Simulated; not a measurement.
At2+, 83 electrons, occupied as [Xe] 4f14 5d9 6s2 6p4 (not the ground configuration).

Calculated with a radial shooting solver on a logarithmic mesh with Libxc functionals: non-relativistic Kohn-Sham, PBE, spin-polarised, spherical densities, point nucleus; open shells are filled with parallel spins first (spin-orbit coupling, left out, can overturn this in heavy ions); relativity is left out, which matters for an element this heavy.

Energy parts (hartree):
total: -21268.0686
kinetic: 21263.3984
electron-nucleus: -50485.1457
Hartree: 8336.7468
exchange-correlation: -383.0680

Orbitals (lengths in bohr, moments of r in powers of bohr; r(90%) holds 90 % of the orbital's charge):
| orbital | occ. | eigenvalue (hartree) | <r^2> | r(90%) |
|---|---|---|---|---|
| 1s up | 1 | -3130.402 | 0.0004233 | 0.0316 |
| 1s down | 1 | -3130.400 | 0.0004233 | 0.0316 |
| 2s up | 1 | -533.0721 | 0.006544 | 0.114 |
| 2s down | 1 | -533.0656 | 0.006544 | 0.114 |
| 2p up | 3 | -514.1484 | 0.004816 | 0.102 |
| 2p down | 3 | -514.1426 | 0.004816 | 0.102 |
| 3s up | 1 | -130.0711 | 0.03998 | 0.273 |
| 3s down | 1 | -130.0676 | 0.03998 | 0.273 |
| 3p up | 3 | -120.9905 | 0.03664 | 0.265 |
| 3p down | 3 | -120.9867 | 0.03664 | 0.265 |
| 3d up | 5 | -104.0395 | 0.02797 | 0.239 |
| 3d down | 5 | -104.0343 | 0.02797 | 0.239 |
| 4s up | 1 | -30.82519 | 0.1859 | 0.580 |
| 4s down | 1 | -30.81918 | 0.1859 | 0.580 |
| 4p up | 3 | -26.77434 | 0.1886 | 0.588 |
| 4p down | 3 | -26.76781 | 0.1886 | 0.588 |
| 4d up | 5 | -19.27091 | 0.1926 | 0.606 |
| 4d down | 5 | -19.26324 | 0.1926 | 0.606 |
| 4f up | 7 | -9.02077 | 0.1980 | 0.641 |
| 4f down | 7 | -9.01215 | 0.1978 | 0.640 |
| 5s up | 1 | -6.39571 | 0.8583 | 1.24 |
| 5s down | 1 | -6.35954 | 0.8574 | 1.24 |
| 5p up | 3 | -4.95768 | 0.9665 | 1.33 |
| 5p down | 3 | -4.92058 | 0.9652 | 1.32 |
| 5d up | 5 | -2.54134 | 1.346 | 1.60 |
| 5d down | 4 | -2.50139 | 1.339 | 1.59 |
| 6s up | 1 | -1.27750 | 4.668 | 2.91 |
| 6s down | 1 | -1.21796 | 4.693 | 2.92 |
| 6p up | 3 | -0.92084 | 6.061 | 3.34 |
| 6p down | 1 | -0.86252 | 6.200 | 3.39 |

The highest occupied level is 6p down at -23.470 eV. The density falls to 0.001 e/bohr^3 at r = 4.13 bohr. The electron density at the nucleus is 4.42e+05 e/bohr^3. Virial ratio -V/T = 2.00022.

Cost: the calculation behind this took 0.24 s on one thread (processor not recorded).
